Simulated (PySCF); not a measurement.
Gas-phase XPS of Cu(CNMe)(OMe), computed

Species: Cu(CNMe)(OMe), C₃H₆CuNO (singlet state).
Geometry (PBE0-D3(BJ)/def2-SVP, Å), atoms numbered from 1 in this order:
```xyz
12
C3H6CuNO angstrom
Cu     0.160   -0.336   -0.836
C      0.112   -0.450    0.962
N      0.080   -0.503    2.128
C      0.037   -0.570    3.530
H     -0.030   -1.619    3.854
H     -0.840   -0.024    3.907
H      0.947   -0.122    3.958
O      0.228   -0.283   -2.610
C     -0.075    0.721   -3.490
H     -1.089    1.167   -3.353
H     -0.052    0.356   -4.540
H      0.636    1.581   -3.458
```

Computed, not measured: delta-SCF UKS SCAN, pcX-2 on the ionised atom (unc-x2c-TZVPall on a metal), pcseg-1 elsewhere, spin-free X2C (PySCF). These are vertical core ionisation energies against the vacuum level, from separate self-consistent calculations with and without the core hole.

Q: Give the core binding energies atom by atom.

A: 
```tsv
atom(s)	environment	level	binding energy (eV)	2p1/2 (eV)	above the level's lowest (eV)	count
C9	carbon bonded to O and 3 H	C 1s	290.74	–	0.00	1
C4	carbon bonded to N and 3 H	C 1s	293.59	–	+2.85	1
O8	oxygen bonded to C and Cu	O 1s	535.34	–	0.00	1
Cu1	copper bonded to C and O	Cu 2p3/2	938.19	958.85	0.00	1
```

Lowest listed C 1s: C9, bonded to O and 3 H. Highest, 2.85 eV above it: C4, bonded to N and 3 H.

Q: What is the longest wavelength that can ionise Cu 2p3/2 of Cu1 vertically?

A: λ = hc/E = 12398.42 eV Å / 938.19 eV = 13.215 Å.

The list is incomplete; no value stands for C 1s of C2 (hole states with ⟨S²⟩ of 1 or more are left out). Spin–orbit coupling isn't in the SCF: each 2p doublet comes from a relaxed spin-free hole plus a matrix of the shell (mean-field spin–orbit coupling and the ground-state 2p splitting), with 2p3/2 averaged over its two sublevels. 2p1/2 minus 2p3/2 (ligand field included): Cu 20.65 eV. Satellites of the metal's 2p lines aren't described. No level of nitrogen is listed. Geometry: PBE0-D3(BJ)/def2-SVP; no solvent, vibrations or thermal averaging. Metal 2p energies of this one-determinant scheme are less reliable than its 1s energies.

Run time: the PySCF run behind this (12 atoms in its input) needed 2.1 min on one thread of AMD EPYC, with a peak memory of 0.59 GiB. The host was shared with other jobs.
